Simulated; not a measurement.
The numbers below are computed, except where a source is named.
All-electron atom: No75+ in [Ar] 3d9.

Code: a radial shooting solver on a logarithmic mesh with Libxc functionals. Model: scalar-relativistic Kohn-Sham, exchange-only LDA, spin-polarised, spherical densities, point nucleus; open shells are filled with parallel spins first (spin-orbit coupling, left out, can overturn this in heavy ions).

Energy parts (Ry):
total: -61627.5274
kinetic: 79070.3531
electron-nucleus: -147919.7606
Hartree: 7891.5953
exchange: -669.7152

Orbitals (lengths in bohr, moments of r in powers of bohr; <r^-3> diverges for s and p1/2; r(90%) holds 90 % of the orbital's charge):
| orbital | occ. | eigenvalue (Ry) | <r^4> | r(90%) | <r^-3> |
|---|---|---|---|---|---|
| 1s up | 1 | -11459.20 | 1.094e-07 | 0.0217 | - |
| 1s down | 1 | -11459.19 | 1.094e-07 | 0.0217 | - |
| 2s up | 1 | -2551.782 | 0.00001401 | 0.0761 | - |
| 2s down | 1 | -2551.358 | 0.00001400 | 0.0761 | - |
| 2p up | 3 | -2107.659 | 0.00001444 | 0.0766 | 75350 |
| 2p down | 3 | -2107.267 | 0.00001443 | 0.0766 | 75370 |
| 3s up | 1 | -934.3533 | 0.0004511 | 0.181 | - |
| 3s down | 1 | -933.7953 | 0.0004515 | 0.181 | - |
| 3p up | 3 | -811.5086 | 0.0005679 | 0.192 | 20290 |
| 3p down | 3 | -810.9832 | 0.0005686 | 0.192 | 20270 |
| 3d up | 5 | -728.8638 | 0.0004214 | 0.179 | 2045 |
| 3d down | 4 | -728.2299 | 0.0004221 | 0.179 | 2044 |

The highest occupied level is 3d down at -9908.1 eV. For comparison, the ionisation energy in NIST's Atomic Spectra Database is 9860 eV (theoretical). In exact Kohn-Sham theory the highest level is minus the ionisation energy, but local and semilocal functionals leave it too shallow, through self-interaction and a potential that decays too fast; potentials with the right tail come closer. Summed over all electrons, <r^2> = 0.3146 bohr^2, which gives a Langevin (diamagnetic) susceptibility term of -0.249 x 10^-6 cm^3/mol.

The calculation behind this took 0.16 s (wall time) on one thread (processor not recorded).
